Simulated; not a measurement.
The numbers below are computed, except where a source is named.
All-electron atom: S4+ in [He] 2s1 2p6 3s2 4f1 (not the ground configuration).

Code: a radial shooting solver on a logarithmic mesh with Libxc functionals. Model: non-relativistic Kohn-Sham, PBE, spin-unpolarised, spherical densities, point nucleus.

Energy parts (eV):
| part | energy |
|---|---|
| total | -10444.361 |
| kinetic | 10434.173 |
| electron-nucleus | -23898.968 |
| Hartree | 3629.798 |
| exchange-correlation | -609.364 |

Orbitals (lengths in bohr, moments of r in powers of bohr; <r^-3> diverges for s and p1/2; r(max) is where P^2 peaks; r(90%) holds 90 % of the orbital's charge):
| orbital | occ. | eigenvalue (eV) | <r^4> | r(90%) | r(max) | <r^-3> |
|---|---|---|---|---|---|---|
| 1s | 2 | -2505.502 | 0.0004155 | 0.173 | 0.06368 | - |
| 2s | 1 | -302.6871 | 0.1206 | 0.731 | 0.3849 | - |
| 2p | 6 | -250.5635 | 0.1058 | 0.705 | 0.3199 | 85.73 |
| 3s | 2 | -77.5262 | 6.892 | 2.01 | 1.234 | - |
| 4f | 1 | -19.0629 | 248.6 | 4.95 | 3.008 | 0.06345 |

The highest occupied level is 4f at -19.063 eV. The electron density at the nucleus is 2602 e/bohr^3.

The run behind this took 0.07 s of wall time on one thread (processor not recorded).
